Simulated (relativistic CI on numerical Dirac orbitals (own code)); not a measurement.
Slater and spin-orbit integrals, Fl⁷⁸⁺

These numbers are calculated, not measured: Dirac-Coulomb-Breit CI, KLI orbitals optimised for each configuration, QED by a radiative potential, unscaled Slater integrals (own radial code, finite nucleus).

Slater integrals F^k, G^k are unscaled and averaged over j, outside the closed core [Ar] 3d10; ζ comes from projecting the Hamiltonian with its Breit term on Σ l·s of the shell.

- 4s2.4p5.4d: ζ(4p) = 5.5789e+06, F^2(4p,4d) = 437000, G^1(4p,4d) = 529340, G^3(4p,4d) = 339520, ζ(4d) = 581100 cm⁻¹; <r>(4p) = 0.222, <r^2>(4p) = 0.05643, <r>(4d) = 0.2245, <r^2>(4d) = 0.05787 (bohr units).
- 4s2.4p5.4f: ζ(4p) = 5.571e+06, F^2(4p,4f) = 454290, G^2(4p,4f) = 337370, G^4(4p,4f) = 253030, ζ(4f) = 133040 cm⁻¹; <r>(4p) = 0.2221, <r^2>(4p) = 0.05648, <r>(4f) = 0.2038, <r^2>(4f) = 0.04663 (bohr units).
- 4s.4p6.4d: G^2(4s,4d) = 437820, ζ(4d) = 582570 cm⁻¹; <r>(4s) = 0.2059, <r^2>(4s) = 0.04807, <r>(4d) = 0.2245, <r^2>(4d) = 0.05786 (bohr units).

Averages of the first 10 configurations, taken without configuration mixing, which lowers the lowest level and can move excited configurations by several eV; other configurations of the list can lie among them:

```tsv
Configuration	Parity	States	Average energy above the lowest level (eV)
4s2.4p6	even	1	0.2
4s2.4p5.4d	odd	60	770.2
4s2.4p5.4f	even	84	1234.3
4s.4p6.4d	even	20	1708.1
4s.4p6.4f	odd	28	2172.1
4s2.4p5.5s	odd	12	2350.3
4p6.4d2	even	45	3425.3
4p5.4d3	odd	720	4190.5
4p5.4d2.4f	even	3780	4645.7
4p5.4d2.5s	odd	540	5774.9
```

Time and hardware: the calculation behind this took 1.6 s (wall time) on one thread of Intel Xeon Platinum 8488C (Sapphire Rapids). The host was shared with other jobs.
